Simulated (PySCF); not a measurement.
# A single-point calculation

[Ac(S2)]+ (singlet). PySCF 2.14.0, RKS CAM-B3LYP, Ac Stuttgart RSC 1997 with ECP60, S def2-SVP; non-relativistic Hamiltonian with scalar-relativistic core potentials where named; density fitting; no spin-orbit coupling. Purpose: singlet excitations, Tamm-Dancoff CAM-B3LYP.

```python
mol = gto.M(atom='''
Ac     0.00000     0.00000    -0.39466
S      1.09833    -0.00000     1.98424
S     -1.09833     0.00000     1.98424''',
    basis={'Ac': 'Stuttgart RSC 1997', 'S': 'def2-SVP'},
    ecp={'Ac': 'Stuttgart RSC 1997'},
    charge=1, spin=0)
mf = dft.RKS(mol, xc='CAMB3LYP')
mf.grids.atom_grid = (50, 194)  # f atoms: unpruned, at least (60, 302)
mf = mf.density_fit()  # fitting sets: Ac AutoAux, S def2-universal-JKFIT
mf.conv_tol = 1e-08; mf.max_cycle = 55
mf.kernel(dm0)  # dm0: converged density of the relaxed state
td = mf.TDA(); td.nstates = 8; td.kernel()
```

Run from Python with OMP_NUM_THREADS=2; the lines above give its settings. Where DIIS fails, smearing, a level shift and second-order steps follow.
It took 42 s on 2 threads of AMD EPYC 9R45 96-Core Processor (Zen 5), with other jobs on the host, from an already converged density.

(1) Where do the frontier levels lie, over both spins?

(2) What does the SCF print?

(3) What are the Mulliken charges and spins?

(4) Which singlet excitations follow (Tamm-Dancoff, 8 states)?

The geometry was relaxed with BP86 (Ac Stuttgart RSC 1997 with ECP60, S def2-SVP).

Results:

(1) HOMO -11.42 eV, LUMO -6.45 eV. 

(2) 
```
init E= -1171.57648561269
cycle= 1 E= -1171.57991564287  delta_E= -0.00343  |g|= 0.0656  |ddm|= 1.53
cycle= 2 E= -1171.57885918064  delta_E= 0.00106  |g|= 0.0872  |ddm|= 0.368
cycle= 3 E= -1171.58151581498  delta_E= -0.00266  |g|= 0.00339  |ddm|= 0.18
cycle= 4 E= -1171.58152271793  delta_E= -6.9e-06  |g|= 0.00152  |ddm|= 0.0201
...
cycle= 7 E= -1171.58152427979  delta_E= -4.32e-08  |g|= 5.65e-05  |ddm|= 0.000882
cycle= 8 E= -1171.581524285  delta_E= -5.22e-09  |g|= 1.2e-05  |ddm|= 0.000353
Extra cycle  E= -1171.58152428513  delta_E= -1.27e-10  |g|= 7.87e-06  |ddm|= 8.52e-05
converged SCF energy = -1171.58152428513
```

(3) 
```tsv
atom	charge (e)	spin (e)
Ac1	1.125	0.000
S2	-0.063	0.000
S3	-0.063	0.000
```

(4) 
```json
{"state": "1", "eV": "2.12", "oscillator strength": "0.0000"}
{"state": "2", "eV": "3.05", "oscillator strength": "0.0061"}
{"state": "3", "eV": "3.06", "oscillator strength": "0.0000"}
{"state": "4", "eV": "3.09", "oscillator strength": "0.0001"}
{"state": "5", "eV": "3.51", "oscillator strength": "0.0053"}
{"state": "6", "eV": "3.59", "oscillator strength": "0.0226"}
{"state": "7", "eV": "3.89", "oscillator strength": "0.0000"}
{"state": "8", "eV": "4.06", "oscillator strength": "0.0000"}
```
